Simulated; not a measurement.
C13H11IO3S⁻, that is dibenziodolium mesylate with one electron more. Charge -1, multiplicity 2. Geometry PBE-D4/def2-SVP, that of the neutral singlet; atoms count from 1.

Cartesian coordinates in Å:
```
C -0.7864 3.6398 3.8949
S -1.1078 2.1930 2.8629
O -2.5515 2.2253 2.5083
O -0.2258 2.5114 1.5925
O -0.5834 0.9994 3.5756
H -1.3906 3.5215 4.8131
H 0.2917 3.6664 4.1353
H -1.0954 4.5419 3.3366
C -2.9056 0.3054 -1.1365
C -2.6660 -0.7280 -2.0586
C -1.3993 -1.3129 -2.1593
C -0.3350 -0.8733 -1.3402
C -0.6305 0.1753 -0.4424
C -1.8753 0.7791 -0.3059
I 1.0674 0.7386 0.7341
C 1.9393 -0.8539 -0.4308
C 3.2634 -1.2891 -0.3247
C 3.6976 -2.3331 -1.1573
C 2.8080 -2.9187 -2.0764
C 1.4849 -2.4727 -2.1716
C 1.0258 -1.4251 -1.3436
H -3.9058 0.7547 -1.0478
H -3.4819 -1.0876 -2.7031
H -1.2255 -2.1273 -2.8780
H -2.0623 1.5705 0.4365
H 3.9592 -0.8307 0.3951
H 4.7358 -2.6913 -1.0877
H 3.1536 -3.7363 -2.7264
H 0.8017 -2.9424 -2.8947
```

In the def2 sets I takes a core potential; there is no spin–orbit coupling. Single mean-field runs in def2-TZVP are fitted with def2-universal-jkfit. The highest occupied level of the charge -1 doublet lies above zero (up to 0.70 eV). By energy differences its removal costs 0.68 eV (vertical, to the charge 0 singlet, at PBE0-D4/def2-TZVP); self-interaction error and the lack of diffuse functions both raise the level.

Problem. Estimate the Mulliken populations from the PBE0/def2-TZVP orbitals of the program.

Solution. 
| atom | charge (e) | spin (α − β) |
| --- | --- | --- |
| C1 | -0.38 | 0.00 |
| S2 | 0.83 | 0.01 |
| O3 | -0.52 | 0.00 |
| O4 | -0.55 | 0.02 |
| O5 | -0.51 | 0.00 |
| H6 | 0.12 | 0.00 |
| H7 | 0.13 | 0.00 |
| H8 | 0.13 | 0.00 |
| C9 | -0.16 | 0.05 |
| C10 | -0.10 | -0.04 |
| C11 | -0.25 | 0.04 |
| C12 | 0.09 | -0.03 |
| C13 | 0.03 | 0.35 |
| C14 | -0.16 | -0.04 |
| I15 | 0.12 | 0.55 |
| C16 | 0.09 | -0.06 |
| C17 | -0.22 | 0.01 |
| C18 | -0.12 | 0.01 |
| C19 | -0.11 | 0.00 |
| C20 | -0.26 | 0.01 |
| C21 | 0.09 | 0.03 |
| H22 | 0.09 | 0.01 |
| H23 | 0.08 | 0.00 |
| H24 | 0.06 | 0.01 |
| H25 | 0.17 | 0.01 |
| H26 | 0.06 | 0.07 |
| H27 | 0.09 | 0.00 |
| H28 | 0.08 | 0.00 |
| H29 | 0.08 | 0.00 |
Mulliken values and Mayer orders depend strongly on the basis.

Problem. Where does the spin sit?

Solution. Summed by element: C 0.32, S 0.01, O 0.02, H 0.10, I 0.55, of 1 unpaired in all. Largest on single atoms: I15 0.55, C13 0.35, H26 0.07.

Problem. And the Mayer bond orders between bonded heavy atoms (over 0.3)?

Solution. C1–S2 0.88 (1.81 Å); S2–O3 1.74 (1.49 Å); S2–O4 1.40 (1.58 Å); S2–O5 1.78 (1.49 Å); C9–C10 1.37 (1.41 Å); C9–C14 1.43 (1.41 Å); C10–C11 1.46 (1.40 Å); C11–C12 1.36 (1.41 Å); C12–C13 1.35 (1.41 Å); C12–C21 0.99 (1.47 Å); C13–C14 1.45 (1.39 Å); C13–I15 0.58 (2.14 Å); I15–C16 0.78 (2.16 Å); C16–C17 1.40 (1.40 Å); C16–C21 1.34 (1.41 Å); C17–C18 1.39 (1.40 Å); C18–C19 1.39 (1.41 Å); C19–C20 1.47 (1.40 Å); C20–C21 1.34 (1.41 Å).
